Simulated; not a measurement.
Results of a calculation; reference values are marked as such.
Effect of the nuclear size on the francium ion Fr3+, [Hg] 6p4. Code: a radial shooting solver on a logarithmic mesh with Libxc functionals. Model: Dirac Kohn-Sham, PBE, spin-unpolarised, spherical densities, finite nucleus; open shells fill j = l - 1/2 first; Fermi nuclear charge, rms radius 5.6951 fm. The rms radius is varied about that value; shifts are against it.

rms radius (fm) = 4.613: total energy shift (eV) -77.8; density at nucleus (e/bohr^3) 4.538e+06; 1s1/2 shift (meV) -30600; 2s1/2 shift (meV) -4880; 5p1/2 shift (meV) -0.086; 6s1/2 shift (meV) -11.6; 6p1/2 shift (meV) 0.622; 6p3/2 shift (meV) 1.42; 7s1/2 (empty) shift (meV) -2.63
rms radius (fm) = 5.211: total energy shift (eV) -35.8; density at nucleus (e/bohr^3) 4.271e+06; 1s1/2 shift (meV) -14100; 2s1/2 shift (meV) -2250; 5p1/2 shift (meV) -0.044; 6s1/2 shift (meV) -5.35; 6p1/2 shift (meV) 0.286; 6p3/2 shift (meV) 0.656; 7s1/2 (empty) shift (meV) -1.21
rms radius (fm) = 5.6951: total energy shift (eV) 0; density at nucleus (e/bohr^3) 4.087e+06; 1s1/2 shift (meV) 0.000; 2s1/2 shift (meV) 0.000; 5p1/2 shift (meV) 0.000; 6s1/2 shift (meV) 0.000; 6p1/2 shift (meV) 0.000; 6p3/2 shift (meV) 0.000; 7s1/2 (empty) shift (meV) 0.000
rms radius (fm) = 6.0767: total energy shift (eV) 29.3; density at nucleus (e/bohr^3) 3.957e+06; 1s1/2 shift (meV) 11500; 2s1/2 shift (meV) 1840; 5p1/2 shift (meV) 0.041; 6s1/2 shift (meV) 4.38; 6p1/2 shift (meV) -0.234; 6p3/2 shift (meV) -0.538; 7s1/2 (empty) shift (meV) 0.992
rms radius (fm) = 7.0221: total energy shift (eV) 106; density at nucleus (e/bohr^3) 3.681e+06; 1s1/2 shift (meV) 41700; 2s1/2 shift (meV) 6660; 5p1/2 shift (meV) 0.167; 6s1/2 shift (meV) 15.8; 6p1/2 shift (meV) -0.841; 6p3/2 shift (meV) -1.94; 7s1/2 (empty) shift (meV) 3.58

Slopes of the eigenvalues against <r^2> in GHz/fm^2, as finite differences over the two radii next to the reference (eigenvalue slopes, not the field-shift constants of lines): 1s1/2 634000, 2s1/2 101000, 5p1/2 2.08, 6s1/2 241, 6p1/2 -12.9, 6p3/2 -29.5, 7s1/2 (empty) 54.5.

Time and hardware: 5 timed runs behind this took 0.19 to 0.22 s of wall time each (median 0.2 s), on one thread (processor not recorded).
